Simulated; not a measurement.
Results of a calculation; reference values are marked as such.
All-electron atom: the protactinium ion Pa74+ in [Ne] 3s2 3p5. Code: a radial shooting solver on a logarithmic mesh with Libxc functionals. Model: scalar-relativistic Kohn-Sham, SCAN, spin-polarised, spherical densities, finite nucleus; open shells are filled with parallel spins first (spin-orbit coupling, left out, can overturn this in heavy ions); meta-GGA in the generalised Kohn-Sham scheme; Fermi nuclear charge, rms radius 5.6995 fm.

Normalised radial functions P(r) = r R(r), r in bohr:

| r | 2p down |
|---|---|
| 0.00117 | 0.0492 |
| 0.001611 | 0.0821 |
| 0.002218 | 0.1367 |
| 0.003055 | 0.2264 |
| 0.004207 | 0.3720 |
| 0.005793 | 0.6029 |
| 0.008042 | 0.9678 |
| 0.01107 | 1.4876 |
| 0.01525 | 2.1844 |
| 0.021 | 3.0058 |
| 0.02892 | 3.7761 |
| 0.03983 | 4.1812 |
| 0.05485 | 3.8902 |
| 0.07614 | 2.8175 |
| 0.1049 | 1.4747 |
| 0.1444 | 0.4933 |
| 0.1989 | 0.0892 |
| 0.2739 | 0.0069 |
| 0.3771 | 0.0002 |

2p down: eigenvalue -23923 eV, 0 radial nodes, <r> = 0.0535 bohr, 90 % of the charge inside 0.0873 bohr.

Timing: the run behind this needed 0.1 s (wall time) on one thread (processor not recorded).
